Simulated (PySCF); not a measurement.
The gradient vanishes at this geometry of S2Zn2 (point group C2v).

```xyz
4

Zn    -0.0180     0.0409     1.5097
S      1.3533    -0.0824    -0.5238
Zn    -0.7181     1.2460    -0.4839
S     -0.6153    -1.2121    -0.5167
```
Charge 0, spin multiplicity 1.

Problem. Is this stationary point a minimum or a saddle point for B3LYP-D3(BJ)/def2-SVP, restricted, density fitting (PySCF)? Give the evidence from the Hessian.

Solution. First-order saddle, 79i cm⁻¹. Vibrational wavenumbers (cm⁻¹): 79i, 104, 147, 246, 287, 423. The lowest imaginary mode moves mainly S2, S4, Zn3, Zn1. Stepping along it and relaxing lowers the energy by 21.0 kcal/mol: the atoms rearrange to a network that is planar, 4 bonds (2 S with 2 neighbours, 2 Zn with 2 neighbours), and the point group is then C2v (minimum). Grid noise in these wavenumbers is a few cm⁻¹. Another start of this set ends 30.4 kcal/mol lower than the final point (planar, 4 bonds (2 S with 2 neighbours, 2 Zn with 2 neighbours); D2h). The multiplicity was held at 1; other spin states were not compared, and one may lie lower.
